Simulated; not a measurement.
Reactions of `OBCCCl`.

Program: an electronic-structure code. Geometries: PBE0-D4/def2-TZVP. ΔE: electronic, gas phase. CCSD(T)/CBS adds triple-zeta CCSD(T) − MP2 to the extrapolated MP2 energy (def2 sets, frozen cores). This one scheme is used for every species. One conformer a species, not always the lowest. Close contacts that the SMILES don't draw, and that count in the energies: S···B 2.14 Å in `BCSBO`.

**Question.** Order these by ΔE at CCSD(T)/CBS, lowest first. (Estimate.)
A. `OBCCCl` + H₂ → `CBO` + `CCl`
B. `OBCCCl` + `N=C(N)F` → `N=C(N)BO` + `FCCCl`
C. `OBCCCl` + `N[SiH](F)Cl` → `N[SiH](Cl)BO` + `FCCCl`
D. `OBCCCl` + `C=CCCO` → `OBCCO` + `C=CCCCl`
E. `OBCCCl` + `BCSCF` → `BCSBO` + `FCCCCl`
F. `OBCCCl` + H₂ → `CCCl` + `BO`
G. `OBCCCl` + `O[SiH3]` → `[SiH3]OCCCl` + `BO`
H. `OBCCCl` + `[SiH3]S` → `OBCS[SiH3]` + `CCl`

**Answer.** E (-104.0 kJ/mol), A (-57.3 kJ/mol), F (-14.2 kJ/mol), D (+3.6 kJ/mol), H (+18.6 kJ/mol), B (+49.1 kJ/mol), G (+91.6 kJ/mol), C (+267.5 kJ/mol).

Largest T1 diagnostic: 0.014, for `N=C(N)BO`.

Wall-clock times of runs on species here: PBE0-D4/def2-TZVP vibrational analysis (11 runs), 0.15 s to 5.4 min each. They ran on 2 to 4 threads of Arm Neoverse V1 or Intel Xeon Platinum 8259CL (where recorded). Some shared hosts; development build.
